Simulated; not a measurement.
The gradient vanishes at this geometry of C2H2F2Si (FC#C[SiH2]F, point group Cs), reached from a distorted start meant as the ring FC1=C[Si@@H]1F.

```xyz
7

F      2.9957     1.1040     0.1467
C      1.8114     0.6667     0.0899
C      0.6830     0.2514     0.0340
Si    -1.0054    -0.3950    -0.0195
F     -1.7908     0.2820    -1.2327
H     -0.9788    -1.8551    -0.2501
H     -1.7153    -0.0540     1.2317
```
Charge 0, spin multiplicity 1.

Task: A frequency calculation with PBE0/def2-TZVP, restricted follows. What does it show?

Result: Minimum. Vibrational wavenumbers (cm⁻¹): 95, 139, 309, 438, 462, 534, 665, 737, 876, 923, 963, 1247, 2267, 2268, 2375. Another start of this set ends 261.8 kJ/mol lower at this level (C#C[SiH](F)F; Cs).
